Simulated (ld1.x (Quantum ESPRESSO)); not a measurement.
**Tm (Z = 69): ultrasoft pseudisation with PBEsol, scalar-relativistic reference atom.**

ld1.x (Quantum ESPRESSO) 7.5 was run on this input:

```
&input
   title='Tm', zed=69., rel=1, dft='PBESOL', iswitch=3,
   config='[Xe] 4f13 5d0 6s2 6p0',
   nld=4, rlderiv=4.75, eminld=-2.0, emaxld=5.0, deld=0.02
 /
 &inputp
   pseudotype=3, tm=.true., lloc=-1, rcloc=3.20,
   nlcc=.false.,
   which_augfun='PSQ', rmatch_augfun_nc=.true.,
   file_pseudopw='Tm.UPF', file_wfcaegen='ae.wfc', file_wfcncgen='nc.wfc', file_beta='beta', file_chi='chi', file_wfcusgen='us.wfc'
 /
8
6S  1  0   2.00   0.00  2.75  3.30  0.0
6S  1  0   0.00   0.35  2.75  3.30  0.0
6P  2  1   0.00   0.00  3.40  4.40  0.0
6P  2  1   0.00   3.55  3.40  4.40  0.0
5D  3  2   0.00   0.00  2.85  3.85  0.0
5D  3  2   0.00   4.95  2.85  3.85  0.0
4F  4  3  13.00   0.00  1.00  1.20  0.0
4F  4  3   0.00   3.95  1.00  1.20  0.0
 &test
   configts(1)='4f13 5d0 6s2 6p0'
 /
```

Command:

```bash
ld1.x < Tm.in > Tm.out
```

Output (shortened: banner, matrices, multipoles, cross overlaps and the repeated all-electron block are left out):

```
[... start of the log left out ...]
      Wfc-us  4F rcutus= 1.210  Estimated cut-off energy=   108.31 Ry
      Wfc-us  4F rcutus= 1.210  Estimated cut-off energy=   186.93 Ry

      Problem with multipole  4  1:  6  2 l3=  3      0.0000141
      Problem with multipole  6  2:  6  2 l3=  4     -0.0000411

     Q pseudized with Bessel functions
     Expected ecutrho=     709.6295 due to l1=  3   l2=  3

       Warning: n=1, l=0 expected 0 nodes, found 1
       Setting wfc to zero for this iteration
       (This warning will only be printed once per wavefunction)

       Zero norm: self consistency problem; state:  3 (l=  0, j=0.0)

     ------------------- End of pseudopotential generation -------------------

     Computing logarithmic derivative in   4.75722

       Warning: n=4, l=3 expected 0 nodes, found 1
       Setting wfc to zero for this iteration
       (This warning will only be printed once per wavefunction)

       Zero norm: self consistency problem; state:  1 (l=  3, j=0.0)
       Zero norm: self consistency problem; state:  3 (l=  0, j=0.0)
       Zero norm: self consistency problem; state:  1 (l=  3, j=0.0)
       Zero norm: self consistency problem; state:  3 (l=  0, j=0.0)
       Zero norm: self consistency problem; state:  1 (l=  3, j=0.0)
       Zero norm: self consistency problem; state:  3 (l=  0, j=0.0)

 %%%%%%%%%%%%%%%%%%%%%%%%%%%%%%%%%%%%%%%%%%%%%%%%%%%%%%%%%%%%%%%%%%%%%%%%%%%%%%
     Error in routine run_pseudo (1):
     Errors in PS-KS equation
 %%%%%%%%%%%%%%%%%%%%%%%%%%%%%%%%%%%%%%%%%%%%%%%%%%%%%%%%%%%%%%%%%%%%%%%%%%%%%%

     stopping ...
```

The run stopped because the pseudo-atom solver did not find the valence states with the expected number of nodes, which is the usual sign of a ghost state.

The run took about 0.76 s on one core of a shared server CPU.
